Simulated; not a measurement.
Reaction (redistribution): `NB(F)Cl` + `CO[SiH](Cl)Cl` → `COB(N)F` + trichlorosilane

Calculated with an electronic-structure code (gas phase, PBE0-D4/def2-TZVP geometries, no zero-point term in ΔE). CBS: MP2 limit from def2 TZ/QZ plus the TZ coupled-cluster correction, frozen cores. This one scheme is used for every species. Each species was taken in one conformer, which may not be the lowest.

```json
{"species": "`NB(F)Cl`", "MP2/def2-TZVPP energy (Eh)": "-640.23458"}
{"species": "`CO[SiH](Cl)Cl`", "MP2/def2-TZVPP energy (Eh)": "-1324.13555"}
{"species": "`COB(N)F`", "MP2/def2-TZVPP energy (Eh)": "-295.46746"}
{"species": "`Cl[SiH](Cl)Cl`", "MP2/def2-TZVPP energy (Eh)": "-1668.90781"}
```

**Question.** Work out ΔE.

**Answer.** ΔE = (-295.46746) + (-1668.90781) − (-640.23458) − (-1324.13555) = -0.00514 Eh = -13.5 kJ/mol. CCSD(T)/CBS gives -17.0 kJ/mol.

Largest T1 diagnostic among the species: 0.011.

In def2-TZVPP, CCSD(T) changes the Hartree–Fock value by +5.0 kJ/mol (the triples alone add +1.1 kJ/mol) and MP2 changes it by +6.0 kJ/mol.

Wall-clock times of runs on species here: PBE0-D4/def2-TZVP vibrational analysis (3 runs), 30 s to 2.3 min each. They ran on 2 to 4 threads of Arm Neoverse V1 or Arm Neoverse V2 (where recorded). Some shared hosts; development build.
